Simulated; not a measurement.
All-electron atom: Si7+ in [He] 2s2 2p3 (the NIST ground configuration). Method: scalar-relativistic Kohn-Sham, PW91, spin-polarised, spherical densities, point nucleus; open shells are filled with parallel spins first; computed with a radial shooting solver on a logarithmic mesh with Libxc functionals.

Radial electron density D(r) = 4 pi r^2 rho(r):

| r (bohr) | D(r) (e/bohr) | spin D(r) |
|---|---|---|
| 0.008711 | 1.370 | -0.000352 |
| 0.01064 | 1.932 | -0.000373 |
| 0.01289 | 2.658 | -0.000261 |
| 0.01575 | 3.653 | 0.000203 |
| 0.01923 | 4.932 | 0.00148 |
| 0.0233 | 6.448 | 0.00435 |
| 0.02846 | 8.310 | 0.0109 |
| 0.03477 | 10.38 | 0.0246 |
| 0.04212 | 12.39 | 0.0508 |
| 0.05145 | 14.24 | 0.103 |
| 0.06284 | 15.48 | 0.201 |
| 0.07614 | 15.78 | 0.368 |
| 0.093 | 14.94 | 0.661 |
| 0.1136 | 13.04 | 1.13 |
| 0.1376 | 10.74 | 1.80 |
| 0.1681 | 8.656 | 2.76 |
| 0.2053 | 7.696 | 3.92 |
| 0.2488 | 8.089 | 5.06 |
| 0.3039 | 9.324 | 5.96 |
| 0.3712 | 10.24 | 6.18 |
| 0.4497 | 9.794 | 5.56 |
| 0.5493 | 7.744 | 4.18 |
| 0.6709 | 4.862 | 2.53 |
| 0.8129 | 2.410 | 1.23 |
| 0.9929 | 0.8507 | 0.430 |
| 1.213 | 0.2073 | 0.106 |
| 1.469 | 0.03463 | 0.0182 |
| 1.795 | 0.003062 | 0.00168 |

D(r) has 2 maxima, at r = 0.0732, 0.386 bohr, and minima at 0.212 bohr, inside which lie 2.22 electrons.

The calculation behind this took 0.06 s on one thread (processor not recorded).
